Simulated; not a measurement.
Calculated with an electronic-structure code (gas phase, PBE0-D4/def2-TZVP geometries, no zero-point term in ΔE). CCSD(T)/CBS is the MP2 limit (def2-TZVPP, def2-QZVPP) plus CCSD(T) − MP2 in def2-TZVPP, frozen cores. Functionals use def2-TZVPP. For Ge outer-core shells are correlated without core-valence functions, which leaves a few kJ/mol of doubt a bond. Scalar relativity is left out up to krypton. Each species was taken in one conformer, which may not be the lowest.

Consider the formal exchange of groups at a Ge–O bond: `F[Si](Cl)(Cl)[O][GeH3]` + `CC(=N)Cl` → `N=[C](Cl)[GeH3]` + `CO[Si](F)(Cl)Cl`.

CCSD(T)/CBS gives +147.4 kJ/mol.

Task: Another level gave +145.1 kJ/mol. Which?
A. PBE0-D4/def2-TZVPP
B. PBE-D4/def2-TZVPP
C. CCSD/def2-TZVPP
D. HF/def2-TZVPP

Result: A. PBE0-D4 145.1, CCSD/def2-TZVPP 149.4, HF/def2-TZVPP 160.1, PBE-D4 138.6 kJ/mol.

Largest T1 diagnostic among the species: 0.013.

From BLYP to BHLYP (50 % exact exchange), in def2-TZVPP and without D4, ΔE moves by +13.5 kJ/mol. In def2-TZVPP, CCSD(T) changes the Hartree–Fock value by −12.3 kJ/mol (the triples alone add −1.6 kJ/mol) and MP2 changes it by −5.7 kJ/mol. Leaving LDA and LC-ωPBE aside and taking each functional with its dispersion term where it has one, the values, not all of them listed here, spread over 16.6 kJ/mol, from revPBE-D4 to B97M-V.

CCSD(T)/CBS has its own doubt, a few kJ/mol and more with outer-core shells, so smaller differences from it don't rank the levels.

Wall times of runs on species here (8 to 9 atoms): revPBE-D4/def2-TZVPP single point (4 runs), 1.1 to 2.3 s each on 2 to 4 threads, plus one NVIDIA H100 GPU for one of the runs; CCSD(T)/def2-QZVPP single point, 75 s on one NVIDIA H100 GPU, with 3 threads. They ran on Arm Neoverse V2 or Intel Xeon Platinum 8488C (where recorded). Some hosts and some GPUs were shared, so the times are rough. The program was a development build.
